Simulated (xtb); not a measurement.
Harmonic IR lines of one isomer of CH$_{6}$OSi, unscaled. Method: GFN2-xTB run with xtb.

```csv
wavenumber (cm⁻¹),relative intensity
204,8.3
258,29
485,14
606,4.3
703,13
740,14
776,53
799,75
828,20
835,52
904,75
1383,3.5
2218,100
2320,70
3020,11
3031,8.2
3055,7.0
```

Problem. Say which structure gives these lines.
A) `OC[SiH3]`
B) `CO[SiH3]`
C) `C[SiH2]O`

Solution. C, `C[SiH2]O`
